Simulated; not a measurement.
`CCC(CC(F)(F)C(C)(F)F)S(C)(=O)=O` with charge +1. Charge 1, multiplicity 2. Geometry r2SCAN-D4/def2-SVP, that of the neutral singlet; atoms count from 1.

```
atom   x (Å)   y (Å)   z (Å)
  C1  -3.055   0.383  -0.653
  C2  -1.864   1.200  -1.144
  C3  -0.517   0.615  -0.700
  C4  -0.294   0.810   0.798
  C5   0.692  -0.070   1.534
  F6   0.540   0.165   2.871
  F7   1.987   0.249   1.233
  C8   0.548  -1.593   1.326
  C9   1.287  -2.437   2.322
 F10  -0.786  -1.884   1.343
 F11   0.994  -1.877   0.058
 S12   0.802   1.470  -1.691
 C13   2.140   0.290  -1.883
 O14   1.292   2.606  -0.893
 O15   0.260   1.687  -3.042
 H16  -2.995  -0.658  -1.009
 H17  -3.130   0.354   0.445
 H18  -3.994   0.813  -1.032
 H19  -1.932   2.245  -0.792
 H20  -1.869   1.244  -2.243
 H21  -0.464  -0.444  -1.002
 H22   0.017   1.851   0.985
 H23  -1.254   0.649   1.313
 H24   1.177  -3.491   2.033
 H25   0.873  -2.280   3.326
 H26   2.350  -2.162   2.319
 H27   2.550   0.018  -0.906
 H28   1.763  -0.584  -2.430
 H29   2.881   0.831  -2.488
```

(1) Estimate the Mulliken populations from the PBE0/def2-SVP orbitals of the program.

(2) Where does the spin sit?

(3) And the Mayer bond orders between heavy atoms (over 0.3)?

Results:

(1) 
```
atom  charge (e)  spin (α − β)
  C1       -0.08          0.02
  C2       -0.08          0.02
  C3       -0.30          0.19
  C4       -0.01          0.00
  C5        0.34          0.00
  F6       -0.19          0.00
  F7       -0.21          0.00
  C8        0.27          0.00
  C9       -0.03          0.00
 F10       -0.21          0.00
 F11       -0.23          0.00
 S12        0.69         -0.04
 C13       -0.07          0.14
 O14       -0.29          0.30
 O15       -0.29          0.31
 H16        0.08          0.00
 H17        0.08          0.00
 H18        0.12          0.02
 H19        0.10          0.00
 H20        0.11          0.00
 H21        0.15          0.01
 H22        0.13          0.00
 H23        0.13          0.02
 H24        0.10          0.00
 H25        0.10          0.00
 H26        0.08          0.00
 H27        0.16          0.00
 H28        0.16          0.00
 H29        0.18          0.00
```
Mulliken values depend strongly on the basis.

(2) Summed by element: C 0.38, F 0.00, S -0.04, O 0.61, H 0.05, of 1 unpaired in all. Largest on single atoms: O15 0.31, O14 0.30, C3 0.19.

(3) C1–C2 1.08 (1.53 Å); C2–C3 0.98 (1.53 Å); C3–C4 0.96 (1.53 Å); C3–S12 0.70 (1.86 Å); C4–C5 1.02 (1.51 Å); C5–F6 1.07 (1.37 Å); C5–F7 1.02 (1.37 Å); C5–C8 0.91 (1.54 Å); C8–C9 1.09 (1.50 Å); C8–F10 1.04 (1.37 Å); C8–F11 0.98 (1.37 Å); S12–C13 0.83 (1.79 Å); S12–O14 1.59 (1.47 Å); S12–O15 1.58 (1.47 Å).
